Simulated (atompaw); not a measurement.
# Building the PAW (atompaw) potential for arsenic (As) (LDA (PW92), scalar-relativistic).

arsenic, PAW, made with atompaw 4.2.0.5 (LDA (PW92), scalar-relativistic). Core [Ne] 3s2, reference 3p6 3d10 4s2 4p3. Waves: 4s (bound): rc 1.70 bohr; 4s channel at 1.75 Ry: rc 1.70 bohr; 3p (bound): rc 1.05 bohr; 4p (bound): rc 1.70 bohr; 3d (bound): rc 1.10 bohr; 3d channel at -1.4 Ry: rc 1.10 bohr. Local part: bessel scheme, radius 1.55 bohr. Core correction: smooth core density matched at 1.15 bohr. Augmentation charge: sinc compensation charge, radius 1.40 bohr; PAW radius 1.70 bohr; waves and projectors: custom polynom2 7 10 vanderbiltortho.

Q: Is the overlap operator S = 1 + Σ q|β⟩⟨β| positive definite (Bessel basis up to 400 Ry)?

A: Yes: its lowest eigenvalue is 0.21 (s channel).

A Bessel basis up to 400 Ry misses an occupied level by 0.06 Ry, so cutoffs and ghosts were not judged.

The atompaw run behind this took 5.7 s (wall time) on one thread (processor not recorded).
